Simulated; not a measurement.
Calculated with an electronic-structure code (gas phase, PBE0-D4/def2-TZVP geometries, no zero-point term in ΔE). CCSD(T)/CBS adds triple-zeta CCSD(T) − MP2 to the extrapolated MP2 energy (def2 sets, frozen cores). Functionals use def2-TZVPP. B3LYP here is the variant with VWN-RPA as its local correlation; programs differ in this. For Se outer-core shells are correlated without core-valence functions, which leaves a few kJ/mol of doubt a bond. Scalar relativity is left out up to krypton. Each species was taken in one conformer, which may not be the lowest.

Reaction (isomerisation): `O[SiH]1C[Se]1` → `[SeH]C1O[SiH2]1`

| level | ΔE (kcal/mol) | difference from CCSD(T)/CBS |
| --- | --- | --- |
| PBE-D4 | 51.9 | -3.8 |
| r2SCAN-D4 | 54.6 | -1.1 |
| PBE0-D4 | 55.0 | -0.7 |
| B3LYP-D4 | 53.1 | -2.6 |
| ωB97X-V | 52.9 | -2.8 |
| ωB97M-V | 54.4 | -1.3 |
| B2PLYP | 54.3 | -1.4 |
| PBE | 51.9 | -3.8 |
| r2SCAN | 54.6 | -1.1 |
| PBE0 | 55.0 | -0.7 |
| B3LYP | 53.1 | -2.6 |
| SCS-MP2/def2-TZVPP | 54.6 | -1.1 |
| CCSD/def2-TZVPP | 54.7 | -1.0 |
| CCSD(T)/def2-TZVPP | 54.2 | -1.5 |
| SCS-MP2/def2-QZVPP | 55.4 | -0.3 |
| MP2/CBS(def2) | 58.2 | 2.5 |
| CCSD(T)/CBS | 55.7 | 0 |

Largest T1 diagnostic among the species: 0.013.

From PBE to PBE0 (25 % exact exchange), in def2-TZVPP and without D4, ΔE moves by +3.1 kcal/mol.

CCSD(T)/CBS has its own doubt, a few kJ/mol and more with outer-core shells, so smaller differences from it don't rank the levels.

Wall-clock times of runs on species here (8 atoms): PBE-D4/def2-TZVPP single point (2 runs), 1.9 s each; r2SCAN-D4/def2-TZVPP single point (2 runs), 3.9 to 4.1 s each; MP2/def2-QZVPP single point (2 runs), 14 to 15 s each; PBE0-D4/def2-TZVP vibrational analysis, 93 s. They ran on 4 threads of Arm Neoverse V1 or Arm Neoverse V2. The hosts were shared, so the times are rough. The program was a development build.
